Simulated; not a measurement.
Consider the redistribution: `CB/C=C/[SiH3]` + `CCS[SiH2]C` → `CBSCC` + `C[SiH2]/C=C/[SiH3]`.

Gas-phase electronic energies from the program, PBE0-D4/def2-TZVP geometries. CCSD(T)/CBS is the MP2 limit (def2-TZVPP, def2-QZVPP) plus CCSD(T) − MP2 in def2-TZVPP, frozen cores. Double bonds are as drawn, so ΔE can hold a change between cis and trans. DFT in def2-TZVPP. B3LYP here is the variant with VWN-RPA as its local correlation; programs differ in this. Each species was taken in one conformer, which may not be the lowest.

```tsv
level	ΔE (kJ/mol)	difference from CCSD(T)/CBS
PBE-D4	-26.4	-3.1
r2SCAN-D4	-25.6	-2.3
B3LYP-D4	-22.5	0.8
ωB97M-V	-23.2	0.1
r2SCAN	-26.2	-2.9
PBE0	-25.6	-2.3
B3LYP	-26.0	-2.7
HF/def2-TZVPP	-18.4	4.9
SCS-MP2/def2-TZVPP	-24.7	-1.4
CCSD/def2-TZVPP	-24.8	-1.5
CCSD(T)/def2-TZVPP	-26.2	-2.9
HF/def2-QZVPP	-18.0	5.3
MP2/def2-QZVPP	-23.4	-0.1
SCS-MP2/def2-QZVPP	-23.0	0.3
HF/CBS(def2)	-17.9	5.4
MP2/CBS(def2)	-22.3	1.0
CCSD(T)/CBS	-23.3	0
```

Largest T1 diagnostic among the species: 0.012.

From PBE to PBE0 (25 % exact exchange), in def2-TZVPP and without D4, ΔE moves by +3.0 kJ/mol. In def2-TZVPP, CCSD(T) changes the Hartree–Fock value by −7.8 kJ/mol (the triples alone add −1.4 kJ/mol) and MP2 changes it by −6.8 kJ/mol. The D4 term adds +3.5 kJ/mol with B3LYP and +2.0 kJ/mol with PBE0; it sums over pairs of atoms, weighted by their polarisabilities, and B3LYP, whose exchange is more repulsive, gets the larger term.

CCSD(T)/CBS has its own doubt, a few kJ/mol and more with outer-core shells, so smaller differences from it don't rank the levels.

Wall-clock times of runs on species here (14 to 15 atoms): PBE-D4/def2-TZVPP single point (4 runs), 2.2 to 4.2 s each on 2 to 4 threads, plus one NVIDIA H100 GPU for one of the runs; CCSD(T)/def2-TZVPP single point (4 runs), 4.6 s to 6.1 min each on 2 to 4 threads, plus one NVIDIA H100 GPU for one of the runs. They ran on various AMD EPYC, Arm Neoverse and Intel Xeon processors. The hosts and some GPUs were shared, and the program was a development build.
